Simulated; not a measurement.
Consider the redistribution: `B1N[SiH2]1` + `C=C[CH2][SnH2][F]` → `FB1N[SiH2]1` + `C=C[CH2][SnH3]`.

Program: an electronic-structure code. Geometries: PBE0-D4/def2-TZVP. ΔE: electronic, gas phase. CBS: MP2 limit from def2 TZ/QZ plus the TZ coupled-cluster correction, frozen cores. DFT in def2-TZVPP. HSE06 is defined as in plane-wave codes. def2 core potentials past Kr. For Sn outer-core shells are correlated without core-valence functions, which leaves a few kJ/mol of doubt a bond. One conformer a species, not always the lowest.

(1) Is it downhill or uphill in electronic energy at CCSD(T)/CBS, and by how much? (Best estimate.)

(2) What do these levels give: LDA (SPW92), r2SCANh-D4, BHLYP-D4, BLYP, r2SCANh, HSE06, CAM-B3LYP, RPA@PBE/def2-TZVPP, CCSD(T)/def2-SVP, HF/def2-TZVPP, SCS-MP2/def2-QZVPP, MP2/CBS(def2)? (Estimate.)

Largest T1 diagnostic among the species: 0.014.

Answers

(1) The program gave: Downhill: ΔE = -48.0 kJ/mol.

(2) The program gave: LDA (SPW92) -73.5, r2SCANh-D4 -56.8, BHLYP-D4 -57.5, BLYP -49.1, r2SCANh -56.8, HSE06 -59.7, CAM-B3LYP -56.0, RPA@PBE/def2-TZVPP -56.0, CCSD(T)/def2-SVP -73.1, HF/def2-TZVPP -58.7, SCS-MP2/def2-QZVPP -47.9, MP2/CBS(def2) -46.9 kJ/mol.

At CCSD(T), def2-SVP lies −25.1 kJ/mol from the extrapolated value and def2-TZVPP −11.6 kJ/mol. Leaving LDA and LC-ωPBE aside and taking each functional with its dispersion term where it has one, the values, not all of them listed here, spread over 11.1 kJ/mol, from PBE-QIDH to BLYP-D4. LDA lies −18.5 kJ/mol from PBE without D4. From r2SCAN to r2SCAN0 (25 % exact exchange), in def2-TZVPP and without D4, ΔE moves by −5.3 kJ/mol.

Wall-clock times of runs on species here (7 to 12 atoms): BLYP-D4/def2-TZVPP single point (4 runs), 1.4 to 2.6 s each; BHLYP-D4/def2-TZVPP single point (4 runs), 1.9 to 3.8 s each; MP2/def2-QZVPP single point (4 runs), 8.5 to 30 s each; PBE0-D4/def2-TZVP vibrational analysis (4 runs), 46 s to 13 min each. They ran on 2 to 4 threads of Arm Neoverse V1 or Arm Neoverse V2 (where recorded). Some hosts were shared, and the program was a development build.
